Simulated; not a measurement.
BH5SiZn2, SMILES `[BH2][Zn][SiH2][ZnH]`. The species carries charge 0 and has multiplicity 1.

```xyz
9

B    -0.764    2.885   -0.507
Zn   -0.359    0.941    0.148
Si    0.119   -1.280    0.871
Zn    1.124   -2.717   -0.724
H     0.067    3.751   -0.512
H    -1.845    3.223   -0.903
H    -1.142   -1.935    1.350
H     1.016   -1.231    2.072
H     1.785   -3.638   -1.796
```

**Question.** What are the harmonic wavenumbers in cm⁻¹ at PBE0-D4/def2-TZVP (finite differences of forces, unscaled)? (An estimate is asked.)

**Answer.** The program gave: 38, 46, 94, 108, 266, 268, 356, 406, 406, 494, 516, 571, 594, 805, 908, 1149, 1836, 2149, 2156, 2553, 2631.

**Question.** Is this a minimum?

**Answer.** Yes, all 21 modes are real.

**Question.** Give the ideal-gas thermochemistry at 298.15 K and 1 bar (rigid rotor, harmonic oscillator; point group C1, symmetry number 1).

**Answer.** Zero-point energy 109.8 kJ/mol; H(298) − E = 135.4 kJ/mol; entropy 403.8 J/(mol·K), of which translation 173.2, rotation 121.3, vibration 109.3; G(298) − E = 15.0 kJ/mol. Modes under 100 cm⁻¹ are hindered rotations or soft bends, so the harmonic entropy is rough.

**Question.** Rotational constants (cm⁻¹)?

**Answer.** 0.2484, 0.02287, 0.0212.

Wall-clock times of runs on this molecule (9 atoms): PBE0-D4/def2-TZVP relaxation, 16 s; PBE0-D4/def2-TZVP vibrational analysis, 39 s. They ran on one NVIDIA H100 GPU, with 2 threads of AMD EPYC 7R13. The hosts and some GPUs were shared, so the times are rough. The program was a development build.
